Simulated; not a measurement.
`BOC[SiH2]Cl` + `O=C=NBF` → `BOC[SiH3]` + `O=C=NB(F)Cl`  (redistribution)

Program: an electronic-structure code. Geometries: PBE0-D4/def2-TZVP. ΔE: electronic, gas phase. CCSD(T)/CBS is the MP2 limit (def2-TZVPP, def2-QZVPP) plus CCSD(T) − MP2 in def2-TZVPP, frozen cores. This one scheme is used for every species. DFT in def2-TZVPP. Each species was taken in one conformer, which may not be the lowest.

```csv
level,ΔE (eV)
B2PLYP,0.21
CCSD(T)/def2-TZVPP,0.18
```

(1) What does CCSD(T)/CBS give? (An estimate is asked.)

Largest T1 diagnostic among the species: 0.016.

Answers

(1) The calculation gave: +0.23 eV. The listed levels differ from it by -0.02, -0.05 eV.

In def2-TZVPP, CCSD(T) changes the Hartree–Fock value by −0.11 eV (the triples alone add −0.02 eV) and MP2 changes it by −0.08 eV.

CCSD(T)/CBS has its own doubt, a few kJ/mol and more with outer-core shells, so smaller differences from it don't rank the levels.

Wall-clock times of runs on species here: PBE0-D4/def2-TZVP vibrational analysis (3 runs), 63 s to 3.2 min each. They ran on 2 threads of AMD EPYC 7R13 or Arm Neoverse V1 (where recorded). Some shared hosts; development build.
